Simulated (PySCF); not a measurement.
Ga2(mu-NH2)2(Cl)4 (Cl4Ga2H4N2), SMILES [Cl][Ga]([Cl])[NH2].[Cl][Ga]([NH2])[Cl] (of the two monomers; the molecule is their bridged dimer), neutral, multiplicity 1.

Geometry: B3LYP-D3(BJ)/def2-SVP. The isomer is the one that the SMILES or the coordinates give; other isomers of the formula were not compared. Other conformers were not sampled.

Computed with CAM-B3LYP/def2-SVP (PySCF).

The molecule is in vacuum.

Computed frontier levels, gap, dipole moment and polarisability:
- highest occupied level: -10.11 eV
- lowest empty level: 0.24 eV
- orbital gap: 10.35 eV
- dipole moment: 0.00 D
- quadrupole, principal values (traceless, Buckingham form, about the centre of nuclear charge): -21.04, -6.20, 27.24 D·Å
- mean static polarisability: 91.1 bohr³ (13.51 Å³)
- polarisability, principal values: 69.1, 100.3, 104.0 bohr³
